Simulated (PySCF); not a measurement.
C4H3S, doublet, at a GFN2-xTB geometry, with bond 8-5 at 1.3 times its length.

Here is a job for PySCF.
```python
from pyscf import gto, scf, dft

mol = gto.M(
    atom='''
S    -0.004261    0.013358    1.148053
C     0.019290    1.290200   -0.067535
C    -0.017288   -1.194830   -0.085886
C     0.015705    0.730941   -1.268439
C    -0.004656   -0.668486   -1.339947
H     0.033109    2.310608    0.249309
H    -0.033643   -2.228570    0.199628
H    -0.011087   -1.414979   -2.519038
''',
    basis='6-31g',
    charge=0,
    spin=1,
    verbose=4,
)

mf = dft.UKS(mol)
mf.xc = 'lda,vwn'
mf.kernel()
```

Q: What Mulliken (on the basis functions themselves) charges in atom order does SVWN5/6-31G (PySCF) give?

A: S1 0.48, C2 -0.56, C3 -0.55, C4 0.12, C5 -0.05, H6 0.21, H7 0.21, H8 0.15

Q: Predict the HOMO energy from SVWN5/6-31G.

A: -5.92 eV

Q: What nuclear repulsion energy does SVWN5/6-31G give?

A: 192.0372 Eh

These values belong to the state on which the SCF converged, which isn't shown to be the lowest.
